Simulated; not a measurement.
Reactions of C2H8FNSi (`N[SiH2]CCF`).

Calculated with an electronic-structure code (gas phase, PBE0-D4/def2-TZVP geometries, no zero-point term in ΔE). CBS: MP2 limit from def2 TZ/QZ plus the TZ coupled-cluster correction, frozen cores. This one scheme is used for every species. Elements past krypton have def2 core potentials. For Ge, Se, Sn outer-core shells are correlated without core-valence functions, which leaves a few kJ/mol of doubt a bond. Scalar relativity is left out up to krypton. One conformer a species, not always the lowest. Close contacts that the SMILES don't draw, and that count in the energies: Al···F 2.01 Å in `FC[Se][AlH2]`.

| reaction | CCSD(T)/CBS(def2) (eV) |
| --- | --- |
| `N[SiH2]CCF` + `N#CO` → `N#COCF` + `C[SiH2]N` | 0.22 |
| `N[SiH2]CCF` + `[OH][SnH3]` → `N[SiH2][O][SnH3]` + `CCF` | -1.44 |
| `N[SiH2]CCF` + H₂ → `N[SiH3]` + `CCF` | ? |
| `N[SiH2]CCF` + `N[SiH](O)O` → `N[SiH2]O[SiH](N)O` + `CCF` | -1.41 |
| `N[SiH2]CCF` + `N[SiH2]S` → `N[SiH2]S[SiH2]N` + `CCF` | -0.91 |
| `N[SiH2]CCF` + `[NH2][GeH2][NH2]` → `N[SiH2][NH][GeH2][NH2]` + `CCF` | ? |
| `N[SiH2]CCF` + H₂S → `N[SiH2]S` + `CCF` | ? |
| `N[SiH2]CCF` + H–F → `N[SiH2]CF` + fluoromethane | 0.89 |
| `N[SiH2]CCF` + `OC(F)(F)F` → `FCCOC(F)(F)F` + `N[SiH3]` | 0.87 |
| `N[SiH2]CCF` + `[AlH2][SeH]` → `FC[Se][AlH2]` + `C[SiH2]N` | 0.08 |

Q: Fill in the missing values. (Estimate.)

A: The calculation gave: `N[SiH2]CCF` + H₂ → `N[SiH3]` + `CCF`: -0.24 eV; `N[SiH2]CCF` + `[NH2][GeH2][NH2]` → `N[SiH2][NH][GeH2][NH2]` + `CCF`: -0.87 eV; `N[SiH2]CCF` + H₂S → `N[SiH2]S` + `CCF`: -0.73 eV.

Largest T1 diagnostic: 0.014, for `N#CO`.

Wall-clock times of runs on species here (2 to 14 atoms): PBE0-D4/def2-TZVP relaxation (23 runs), 0.15 s to 2.5 min each on 2 to 4 threads, plus one NVIDIA H100 GPU for 4 of the runs; PBE0-D4/def2-TZVP vibrational analysis (15 runs), 0.15 s to 2.2 min each on 2 to 4 threads. They ran on various AMD EPYC and Arm Neoverse processors (where recorded). Some hosts and some GPUs were shared, so the times are rough. The program was a development build.
